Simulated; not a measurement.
One change: `C[O][Ti]([OH])([F])[F]` becomes `[OH][Ti]([F])([F])[Br]`.

PBE0-D4/def2-TZVP geometries, multiplicity 1. Each molecule was computed in one conformer, which needn't be the lowest.

Scalar relativity is left out up to krypton.

```csv
property,`C[O][Ti]([OH])([F])[F]`
HOMO–LUMO gap (PBE0/def2-TZVPP) / eV,7.52
LUMO energy (ωB97M-V/def2-TZVPP) / eV,0.57
HOMO energy (PBE0/def2-TZVPP) / eV,-9.21
size of the dipole moment (B3LYP/def2-TZVPP) / D,4.21
LUMO energy (PBE/def2-TZVPP) / eV,-2.64
LUMO energy (PBE0/def2-TZVPP) / eV,-1.70
```

Task: What does the change do to each property? (Best estimate.)

Result: the program gave:
| property | `[OH][Ti]([F])([F])[Br]` | shift |
| --- | --- | --- |
| HOMO–LUMO gap (PBE0/def2-TZVPP) / eV | 6.01 | -1.51 |
| LUMO energy (ωB97M-V/def2-TZVPP) / eV | -0.68 | -1.25 |
| HOMO energy (PBE0/def2-TZVPP) / eV | -8.93 | 0.28 |
| size of the dipole moment (B3LYP/def2-TZVPP) / D | 2.48 | -1.73 |
| LUMO energy (PBE/def2-TZVPP) / eV | -3.81 | -1.17 |
| LUMO energy (PBE0/def2-TZVPP) / eV | -2.91 | -1.21 |

With PBE0 the HOMO rises by 0.28 eV and the LUMO falls by 1.21 eV, so the gap narrows by about 1.49 eV. PBE moves the HOMO by 0.01 eV and ωB97M-V by 0.49 eV. Dipoles are sizes alone; their direction can turn.

B3LYP here is the variant with VWN-RPA as its local correlation; programs differ in this.

Spin–orbit coupling is left out; it splits and shifts lone-pair levels of the heavy atoms by tenths of an eV.

Positive LUMOs are unbound, so they and the gaps depend on the basis.

Wall times of runs on species here (6 to 10 atoms): PBE0-D4/def2-TZVPP single point (2 runs), 1.9 to 2.4 s each on 2 to 4 threads, plus one NVIDIA H100 GPU for one of the runs; PBE0-D4/def2-TZVP vibrational analysis, 93 s on 4 threads. They ran on AMD EPYC 7R13 or Intel Xeon Platinum 8488C. The hosts and some GPUs were shared, so the times are rough. The program was a development build.
